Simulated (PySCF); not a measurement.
C3H7NSi. Atoms are numbered in the order given.

```xyz
12

C     -0.7745     2.4072     0.0000
C      0.1858     1.5127     0.0000
C      1.1489     0.6112     0.0000
N      0.9587    -0.7757     0.0000
Si    -0.6098    -1.5443     0.0000
H     -1.1945     2.7994    -0.9354
H     -1.1945     2.7994     0.9354
H      2.1914     0.9517     0.0000
H      1.8055    -1.3280     0.0000
H     -1.4037    -1.1749     1.2075
H     -0.3353    -3.0093     0.0000
H     -1.4037    -1.1749    -1.2075
```

Geometry: ωB97X-D3(BJ)/def2-SVP. This is a generated structure with no PubChem entry under its InChIKey; it may be hypothetical. One conformer was computed; it need not be the lowest.

Computed with HF/def2-TZVP (PySCF).

ESP charges are fitted to the potential on shells at 1.4 to 2.0 van der Waals radii. Atomic charges (e):

```
atom  meta-Löwdin  Mulliken  ESP fit    IAO  Löwdin
----  -----------  --------  -------  -----  ------
C1          -0.25     -0.25    -0.55  -0.31   -0.20
C2          -0.09     -0.16     0.06  -0.09   -0.14
C3           0.00      0.04    -0.19  -0.02   -0.23
N4          -0.61     -0.54    -0.43  -0.71   -0.10
Si5          0.79      0.44     0.32   0.96    0.28
H6           0.12      0.14     0.23   0.15    0.13
H7           0.12      0.14     0.23   0.15    0.13
H8           0.12      0.14     0.19   0.16    0.15
H9           0.24      0.25     0.33   0.27    0.18
H10         -0.15     -0.06    -0.05  -0.19   -0.06
H11         -0.15     -0.06    -0.09  -0.18   -0.06
H12         -0.15     -0.06    -0.05  -0.19   -0.06
```

Computed Mayer and Wiberg (Löwdin basis) orders of the bonds:
```tsv
bond	Mayer	Wiberg
C1–C2	1.96	2.19
C2–C3	1.93	2.01
C3–N4	1.08	1.47
N4–Si5	1.02	1.32
C1–H6	0.95	0.88
C1–H7	0.95	0.88
C3–H8	0.94	0.83
N4–H9	0.91	0.89
Si5–H10	0.97	0.96
Si5–H11	0.97	0.96
Si5–H12	0.97	0.96
```
